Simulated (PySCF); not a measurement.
Species: C₃HN₃O.
SMILES with atom numbers: `[N:1]#[C:2][c:3]1[n:4][cH:5][n:6][o:7]1` (hydrogens: H8 on C5)

Method used: PBE0-D3(BJ)/def2-SVP geometry optimisation, gas phase in PySCF 2.14.0.

Task: List the bond lengths and angles at this level.

Result: 
| bond | length (Å) | order |
| --- | --- | --- |
| N1≡C2 | 1.157 | triple |
| C2–C3 | 1.425 | single |
| C3–N4 | 1.296 | aromatic |
| N4–C5 | 1.363 | aromatic |
| C5–N6 | 1.305 | aromatic |
| N6–O7 | 1.359 | aromatic |
| C3–O7 | 1.335 | aromatic |
| C5–H8 | 1.089 | single |

Orders are formal, as drawn. A selection of angles:
| angle | degrees |
| --- | --- |
| N1–C2–C3 | 179.7 |
| C2–C3–N4 | 128.1 |
| C2–C3–O7 | 118.3 |
| N4–C3–O7 | 113.6 |
| C3–N4–C5 | 101.3 |
| N4–C5–N6 | 114.5 |
| N4–C5–H8 | 123.9 |
| N6–C5–H8 | 121.6 |
| C5–N6–O7 | 104.1 |
| C3–O7–N6 | 106.6 |

O7 (ring oxygen) is bent (angle 106.6°). The 7 heavy atoms lie in one plane (0.001 Å rms). The 5-membered ring C3–N4–C5–N6–O7 has internal angles of 101.3° to 114.5° (sum 540°, against 540° for a flat polygon); it is planar, 0.00 Å rms from its mean plane, widest ring torsion 0°. The C–N distances run from 1.157 Å (N1≡C2, drawn triple) to 1.363 Å (N4–C5, aromatic), a spread of 0.206 Å.

Point group: Cs (every atom within 0.08 Å of its image). No PBE0-D3(BJ)/def2-SVP frequencies stand behind this structure, so it isn't proved a minimum.

Cost: the PBE0-D3(BJ)/def2-SVP geometry optimisation behind this (8 atoms in its input) took 18 s (wall time) on one thread of Arm Neoverse V2, with a peak memory of 0.41 GiB. The host was shared, so the time is rough.
